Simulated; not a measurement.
Consider the formal exchange of groups at a C–B bond: `CB([SiH3])CCl` + `CCF` → `FCCCCl` + `CB[SiH3]`.

Computed with an electronic-structure code on PBE0-D4/def2-TZVP structures; ΔE is electronic, products minus reactants. CCSD(T)/CBS is the MP2 limit (def2-TZVPP, def2-QZVPP) plus CCSD(T) − MP2 in def2-TZVPP, frozen cores. One conformer a species, not always the lowest. Close contacts that the SMILES don't draw, and that count in the energies: Cl···B 2.32 Å in `CB([SiH3])CCl`.

`CB([SiH3])CCl`:

Cartesian coordinates in Å:
```
C -1.034 0.785 1.051
B 0.051 0.106 0.151
Si -0.394 -1.444 -1.070
C 1.541 0.590 0.236
Cl 1.139 1.668 -1.170
H -1.170 0.125 1.921
H -0.740 1.765 1.437
H -2.017 0.867 0.582
H -0.716 -2.642 -0.237
H -1.588 -1.173 -1.920
H 0.740 -1.818 -1.961
H 2.350 -0.061 -0.083
H 1.838 1.233 1.063
```

`CCF`:

Z-matrix (Å, degrees):
```
C
C 1 1.504
H 1 1.092 2 110.8
H 1 1.093 2 109.9 3 119.7
H 1 1.091 2 110.8 3 -120.6
F 2 1.386 1 110.1 3 60.3
H 2 1.094 1 111.6 3 179.4
H 2 1.094 1 111.6 3 -58.8
```

`FCCCCl`:

```xyz
11

F     0.472   -0.995   -1.683
C    -0.513   -0.940   -0.709
C     0.050   -0.338    0.552
C     0.543    1.081    0.382
Cl   -0.795    2.212    0.024
H    -0.863   -1.961   -0.532
H    -1.337   -0.339   -1.104
H     0.893   -0.950    0.892
H    -0.716   -0.376    1.332
H     1.018    1.446    1.291
H     1.247    1.159   -0.445
```

`CB[SiH3]`:

Z-matrix (Å, degrees):
```
C
B 1 1.550
H 1 1.092 2 114.9
H 1 1.106 2 102.7 3 113.8
H 1 1.091 2 116.1 3 -131.0
Si 2 2.018 1 124.4 3 151.8
H 2 1.201 1 118.6 3 -30.5
H 6 1.494 2 107.9 1 -112.4
H 6 1.491 2 111.7 1 130.1
H 6 1.491 2 114.0 1 7.1
```

| species | CCSD/CBS(def2) energy (Eh) |
| --- | --- |
| `CB([SiH3])CCl` | -854.52605 |
| `CCF` | -178.88109 |
| `FCCCCl` | -677.30143 |
| `CB[SiH3]` | -356.09006 |

Q: Work out ΔE.

A: ΔE = (-677.30143) + (-356.09006) − (-854.52605) − (-178.88109) = 0.01565 Eh = +41.1 kJ/mol. CCSD(T)/CBS gives +45.3 kJ/mol.

Largest T1 diagnostic among the species: 0.012.

In def2-TZVPP, CCSD(T) changes the Hartree–Fock value by +20.0 kJ/mol (the triples alone add +4.2 kJ/mol) and MP2 changes it by +24.2 kJ/mol. From PBE to PBE0 (25 % exact exchange), in def2-TZVPP and without D4, ΔE moves by −3.7 kJ/mol. The D4 term adds +5.5 kJ/mol with B3LYP and +3.0 kJ/mol with PBE0; it sums over pairs of atoms, weighted by their polarisabilities, and B3LYP, whose exchange is more repulsive, gets the larger term.

B3LYP here is the variant with VWN-RPA as its local correlation; programs differ in this.

Wall-clock times of runs on species here (8 to 13 atoms): PBE0-D4/def2-TZVPP single point (4 runs), 1.6 to 7 s each on 2 to 4 threads; PBE0-D4/def2-TZVP relaxation (4 runs), 9.5 to 60 s each on 2 to 4 threads; MP2/def2-QZVPP single point (4 runs), 10 to 52 s each on 2 to 4 threads; PBE0-D4/def2-TZVP vibrational analysis (2 runs), 30 s to 1.8 min each on 2 threads; CCSD(T)/def2-TZVPP single point (4 runs), 9.5 s to 6.4 min each on 2 to 4 threads. They ran on Arm Neoverse N1 or Arm Neoverse V2 (where recorded). Some hosts were shared with other jobs. The program was a development build.
